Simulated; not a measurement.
Zn IV, configuration [Ar] 3d9. Calculated with a radial shooting solver on a logarithmic mesh with Libxc functionals: scalar-relativistic Kohn-Sham, Wu-Cohen GGA, spin-unpolarised, spherical densities, point nucleus.

Normalised radial functions P(r) = r R(r), r in bohr:

```
   r/bohr * 1s, o 2p, + 3s (the largest magnitude, 4.01, reaches the edge; | marks zero, & curves that meet)
  0.00189                             o+  *
 0.002403                             o+   *
 0.003055                             o+    *
 0.003852                             o+      *
 0.004897                             o+        *
 0.006225                             o+          *
 0.007914                             o +           *
  0.01006                             o +              *
  0.01269                             |o+                *
  0.01613                             |o +                  *
   0.0205                             | o+                     *
  0.02607                             |  &                      *
  0.03314                             |  +o                      *
  0.04179                             | +  o                    *
  0.05312                             |+     o                *
  0.06753                             +        o          *
  0.08585                           + |          o   *
   0.1091                         +   |        *   o
   0.1376                        +    |    *         o
    0.175                        +    | *           o
   0.2224                          +  |*           o
   0.2828                             &         o
   0.3595                             *   + o
    0.457                             *  o    +
   0.5763                             *o       +
   0.7326                             &       +
   0.9314                             &     +
    1.184                             &  +
    1.505                             &+
    1.898                             &
    2.413                             &
    3.068                             &
```

1s: eigenvalue -9565.8 eV, 0 radial nodes, <r> = 0.0503 bohr, 90 % of the charge inside 0.0899 bohr. 2p: eigenvalue -1046.6 eV, 0 radial nodes, <r> = 0.198 bohr, 90 % of the charge inside 0.324 bohr. 3s: eigenvalue -170.84 eV, 2 radial nodes at r = 0.0652, 0.277 bohr, <r> = 0.678 bohr, 90 % of the charge inside 1.02 bohr.

Timing: the run behind this took 0.09 s (wall time) on one thread (processor not recorded).
